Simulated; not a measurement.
A nudged elastic band was laid between two geometries of C$_{5}$H$_{13}$Al (19 atoms, charge 0, multiplicity 1).

The calculation used RKS CAM-B3LYP/STO-3G.

- movable images: 5
- climbing image: yes
- spring: 5.0 eV/Å²
- optimiser: quadratic models (default)
- start path: through a guess of the saddle point
- force threshold: 0.03 eV/Å
- iteration limit: 54
- end points: relaxed

Image 0:

```xyz
19
Properties=species:S:1:pos:R:3
C 1.318 -1.700 -0.994
C 1.425 -0.167 -0.798
C 0.750 0.341 0.512
C -0.799 0.146 0.530
C -1.384 0.795 1.818
Al -1.569 0.870 -1.078
H 0.270 -2.017 -1.068
H 1.836 -2.008 -1.912
H 1.776 -2.225 -0.146
H 0.972 0.342 -1.668
H 2.488 0.118 -0.790
H 1.215 -0.174 1.368
H 0.983 1.412 0.621
H -0.994 -0.934 0.598
H -2.465 0.616 1.902
H -1.222 1.881 1.827
H -0.913 0.385 2.723
H -2.348 -0.006 -2.005
H -1.380 2.321 -1.382
```

Image 6:

```xyz
19
Properties=species:S:1:pos:R:3
C 1.331 -1.705 -0.962
C 1.457 -0.177 -0.739
C 0.734 0.326 0.547
C -0.816 0.150 0.499
C -1.446 0.795 1.769
Al -1.511 0.898 -1.132
H 1.736 -2.250 -0.101
H 0.282 -2.001 -1.091
H 1.887 -2.011 -1.857
H 1.053 0.352 -1.621
H 2.524 0.087 -0.679
H 1.158 -0.203 1.416
H 0.975 1.393 0.677
H -1.026 -0.928 0.551
H -2.532 0.628 1.807
H -1.272 1.880 1.793
H -1.016 0.373 2.688
H -2.263 0.039 -2.098
H -1.297 2.350 -1.411
```

(1) Which bonds break or form, and what moves?

(2) Give the energies along the band, and the barrier.

(3) What is the geometry of the highest image?

Results:

(1) No bond is made or broken. The dihedral H8–C1–C2–C3 goes from -178 to 62°. The two ends are copies of one structure, up to a mirror image or an exchange of like atoms.

(2) The run converged. The highest image is number 4 of 0 to 6, 11.0 kJ/mol above the ends, which have the same energy within 2 meV. The profile has 2 maxima (images 1, 4) with wells between them (image 3): this band takes more than one step, which may be the mechanism or a detour left from its start path. A vibrational analysis at the climbing image gives one clearly imaginary mode, 223i cm⁻¹: a first-order saddle point. Limits of this set-up: minimal basis.

```
image  path coordinate (Å)  energy (kJ/mol)  dihedral H8–C1–C2–C3 (°)
    0                 0.00              0.0                      -178
    1                 1.38              9.2                      -134
    2                 2.77              4.7                       -85
    3                 4.15              1.0                       -47
    4                 5.54             11.0                         2
    5                 6.49              4.7                        35
    6                 7.44              0.0                        62
```

(3) 
```xyz
19
Properties=species:S:1:pos:R:3
C 1.306 -1.725 -1.006
C 1.380 -0.172 -0.869
C 0.767 0.370 0.458
C -0.776 0.159 0.553
C -1.306 0.802 1.869
Al -1.634 0.865 -1.018
H 2.310 -2.160 -1.070
H 0.801 -2.171 -0.141
H 0.754 -2.021 -1.907
H 0.863 0.299 -1.723
H 2.430 0.151 -0.933
H 1.279 -0.114 1.305
H 0.992 1.446 0.524
H -0.955 -0.924 0.630
H -2.380 0.611 2.005
H -1.156 1.890 1.869
H -0.787 0.399 2.749
H -2.447 -0.028 -1.900
H -1.484 2.317 -1.338
```

Run time: 7.8 min on 1 thread of Arm Neoverse V1 (shared host), peak memory 0.14 GiB.
